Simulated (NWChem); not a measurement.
```json
[
 {"": "A", "SMILES": "O[SiH](O)[SiH2]F", "formula": "Si2H5O2F", "geometry optimised at": "PBE0/def2-SVP"},
 {"": "B", "SMILES": "S[Si]Cl", "formula": "SiHSCl, singlet", "geometry optimised at": "PBE0/def2-SVP"},
 {"": "C", "SMILES": "[CH3][Zr]([F])([F])[F]", "formula": "CH3F3Zr", "geometry optimised at": "PBE0/def2-SVP"},
 {"": "D", "SMILES": "[Br][ZrH3]", "formula": "ZrH3Br", "geometry optimised at": "PBE0/def2-SVP"}
]
```

Rank by dipole moment, lowest first, as NWChem gives it at B3LYP/def2-SVP; def2 core potentials past Kr. Flexible species stand in one conformer each, which need not be the lowest.

D (0.46 D), C (1.08 D), B (1.80 D), A (3.27 D)
